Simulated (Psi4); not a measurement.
Here is a job for Psi4.
```
memory 2 GB

molecule mol {
0 2
C     2.344493   -0.098136   -0.000733
C     0.889376   -0.487780   -0.217044
C    -0.045439    0.718397   -0.092046
C    -1.503545    0.274167   -0.253169
O    -2.008586   -0.487512    0.684477
H     2.657768    0.640522   -0.735936
H     2.484026    0.324898    0.991355
H     2.986962   -0.970203   -0.096705
H     0.584432   -1.230517    0.522492
H     0.774275   -0.934764   -1.207846
H     0.081863    1.166146    0.894993
H     0.198527    1.464322   -0.851034
H    -2.147133    1.186995   -0.351872
H    -1.661335   -0.187190   -1.263307
}

set {
  basis sto-3g
  reference uks
}

energy('mn15')
print_variables()
```

What does this run give for the number of basis functions, dipole moment, <S^2>, nuclear repulsion energy, total energy?


```
Quantity                          Value
-------------------------  ------------
number of basis functions            34
dipole moment                    1.23 D
<S^2>                             0.752
nuclear repulsion energy    179.5423 Eh
total energy               -228.7661 Eh
```

These values belong to the state on which the SCF converged, which isn't shown to be the lowest.

Roughly what does it cost on one core?

around 13 core-seconds (rough).
